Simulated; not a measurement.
Several starts with the same atoms were relaxed. [H6NSi2]−. Multiplicity 1 throughout.

Start A:

```xyz
9

Si     1.5407    -0.1994     0.0209
N     -0.0010    -0.2193    -0.6120
Si    -1.5448     0.1685    -0.1180
H      2.4362    -0.9791    -0.8851
H      2.2178     1.1375     0.1510
H      1.7921    -0.7933     1.3769
H     -2.1501    -0.6684     0.9750
H     -2.4673    -0.0086    -1.2774
H     -1.8237     1.5621     0.3687
```
Charge -1, spin multiplicity 1.

Level of theory: PBE0/def2-TZVPD, restricted.

```tsv
	start	first stationary point	final structure	point group; torsions Si1-N2-Si3-H7, H4-Si1-N2-Si3 (°)	ΔE (kcal/mol)
A	reference geometry (rough xTB geometry)	minimum	same bonds	Cs; -60, 179	0.0
B	torsions set: Si1-N2-Si3-H7 = 90 deg, H4-Si1-N2-Si3 = 180 deg	minimum	same bonds	Cs; 62, 179	0.0
C	torsions set: Si1-N2-Si3-H7 = 120 deg, H4-Si1-N2-Si3 = -60 deg	first-order saddle (Cs; mode on H; against the end: another conformation, H–Si–N–Si torsions 0/59/63/120/121/178° against 61/180°)	same bonds	Cs; 61, -61	0.0
D	flat 2D drawing taken as the geometry	saddle of order 3 (C2v; mode on H; against the end: H–Si 1.54/1.55/1.60 against 1.51/1.52 Å; N–Si 1.70 against 1.64 Å; sorted bond angles differing by up to 69°)	same bonds	Cs; -180, 180	0.0
E	torsions set: Si1-N2-Si3-H7 = 120 deg, H4-Si1-N2-Si3 = 120 deg	minimum	same bonds	Cs; 180, 61	0.0
```

A symmetric start tends to keep its symmetry and may stop on a saddle point; such points were followed down their imaginary modes. ΔE is the electronic energy of the final structure above the lowest one found. Bonds are judged by distance (1.2 times the sum of covalent radii, 1.32 for bridging hydrogen, 1.5 where pieces are held stiffly; atoms across a flat four-ring of two O, N, S or halogen bridges, and doubly bridged s-block atoms, are not joined). A few starts can't show that the lowest structure is among them.
